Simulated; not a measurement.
Reactions of `C=C=[C]([AlH2])[SiH3]`.

Gas-phase electronic energies from the program, PBE0-D4/def2-TZVP geometries. CCSD(T)/CBS is the MP2 limit (def2-TZVPP, def2-QZVPP) plus CCSD(T) − MP2 in def2-TZVPP, frozen cores. This one scheme is used for every species. DFT in def2-TZVPP. B3LYP here is the variant with VWN-RPA as its local correlation; programs differ in this. For Ge outer-core shells are correlated without core-valence functions, which leaves a few kJ/mol of doubt a bond. Scalar relativity is left out up to krypton. Each species was taken in one conformer, which may not be the lowest.

```
                                                                                    reaction  r2SCAN-D4 (eV)  B3LYP-D4 (eV)  CCSD(T)/CBS(def2) (eV)
`C=C=[C]([AlH2])[SiH3]` + `[CH3][GeH]([F])[F]` → `[CH3][Ge]([F])([F])[AlH2]` + `C=C=C[SiH3]`            0.22           0.15                    0.20
                            `C=C=[C]([AlH2])[SiH3]` + `BNC` → `CN[BH][AlH2]` + `C=C=C[SiH3]`            0.81           0.80                    0.78
              `C=C=[C]([AlH2])[SiH3]` + `[SiH3]NCS` → `[AlH2][NH]CS` + `C=C=C([SiH3])[SiH3]`           -0.37          -0.37                   -0.37
                       `C=C=[C]([AlH2])[SiH3]` + `N=C=CO` → `N=C=C[O][AlH2]` + `C=C=C[SiH3]`           -1.04          -1.09                   -1.06
                  `C=C=[C]([AlH2])[SiH3]` + `[AlH2][SH]` → `[AlH2][S][AlH2]` + `C=C=C[SiH3]`           -0.84          -0.81                   -0.87
                           `C=C=[C]([AlH2])[SiH3]` + `OC=S` → `[AlH2][O]C=S` + `C=C=C[SiH3]`           -0.96          -1.03                   -1.01
```

Largest T1 diagnostic: 0.018, for `[AlH2][O]C=S`.

Wall-clock times of runs on species here (5 to 13 atoms): PBE0-D4/def2-TZVPP single point (15 runs), 0.85 to 4 s each on 2 to 4 threads; B3LYP-D4/def2-TZVPP single point (15 runs), 1.1 to 7 s each on 2 to 4 threads; CCSD(T)/def2-QZVPP single point (2 runs), 38 to 59 s each on 2 threads; PBE0-D4/def2-TZVP vibrational analysis (13 runs), 22 s to 3.4 min each on 2 to 4 threads. They ran on various AMD EPYC, Arm Neoverse and Intel Xeon processors (where recorded). Some hosts were shared, and the program was a development build.
